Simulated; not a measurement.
The mean radii <r> (bohr) of the occupied orbitals of an atom or ion are listed with their occupations. Method: non-relativistic Kohn-Sham, PBE, spin-polarised, spherical densities, point nucleus; computed with a radial shooting solver on a logarithmic mesh with Libxc functionals.

orbital  occ.      <r>
1s up       1  0.01780
1s down     1  0.01780
2s up       1  0.07474
2s down     1  0.07474
2p up       3  0.06309
2p down     3  0.06309
3s up       1   0.1873
3s down     1   0.1873
3p up       3   0.1780
3p down     3   0.1780
3d up       5   0.1548
3d down     5   0.1548
4s up       1   0.4053
4s down     1   0.4052
4p up       3   0.4065
4p down     3   0.4064
4d up       5   0.4068
4d down     5   0.4067
4f up       7   0.4032
4f down     7   0.4030
5s up       1   0.8274
5s down     1   0.8268
5p up       3   0.8590
5p down     3   0.8585
5d up       1   0.9333

Name the element and its charge. Open shells, if any, are filled with parallel spins first.

Answer. Z = 85, astatine, charge +16: At16+ in [Xe] 4f14 5d1. The 1s radius gives Z: for a bare nucleus <r> = 1.5/Z, 0.01765 bohr for Z = 85, and screening makes it slightly larger (0.01780 here). The occupations add up to 69, and the charge is Z minus that.

The run behind this took 0.3 s of wall time on one thread (processor not recorded).
